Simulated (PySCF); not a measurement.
Vertical ionisation of several complexes

Computed with PySCF 2.14.0, PBE0, def2-SVP on the ligands and scalar-relativistic core potentials on the metal (def2; Stuttgart 1997 for actinides; CRENBL for Ra), no spin-orbit coupling, vacuum. One electron is taken off at the relaxed geometry; the lower of the one or two spin states computed is given. Charges are Mulliken's.

| compound | state | point group | M–first ligand (Å) | ionisation energy (eV) | −ε(HOMO) (eV) | state after | change of charge on M (e) | spin on M after (e) |
| --- | --- | --- | --- | --- | --- | --- | --- | --- |
| PbBr2 | singlet | C2v | 2.629 | 9.71 | 7.70 | doublet | 0.28 | 0.06 |
| RaCl2 | singlet | C2v | 2.823 | 9.18 | 7.14 | doublet | 0.32 | -0.03 |
| CeH4 | singlet | Td | 1.972 | 9.76 | 7.76 | doublet | 0.19 | -0.20 |
| LuOF | singlet | Cs | 1.792 | 8.76 | 6.45 | doublet | 0.58 | 0.02 |
| Y(OH)3(NH3) | singlet | nearly C3v | 2.047 | 8.93 | 6.94 | doublet | 0.27 | -0.14 |

**Question.** What follows for compound La(NC)3, state singlet, point group D3h, M–first ligand (Å) 2.346?

**Answer.** ionisation energy (eV): 10.20, −ε(HOMO) (eV): 8.56, state after: doublet, change of charge on M (e): 0.24, spin on M after (e): 0.00.

One start shape was tried for each compound. Distances are means of the shortest metal–ligand contacts. Open shells may have lower solutions than those found. Unstable modes were found for La(NC)3. Ligands: NC cyanide bound by N.

Run times: 18 timed runs behind this (inputs of 3 to 11 atoms) took 1 to 80 s of wall time each (median 14 s), on 2 threads of various AMD EPYC, Arm Neoverse and Intel Xeon processors. The hosts were shared with other jobs, which can slow a run.
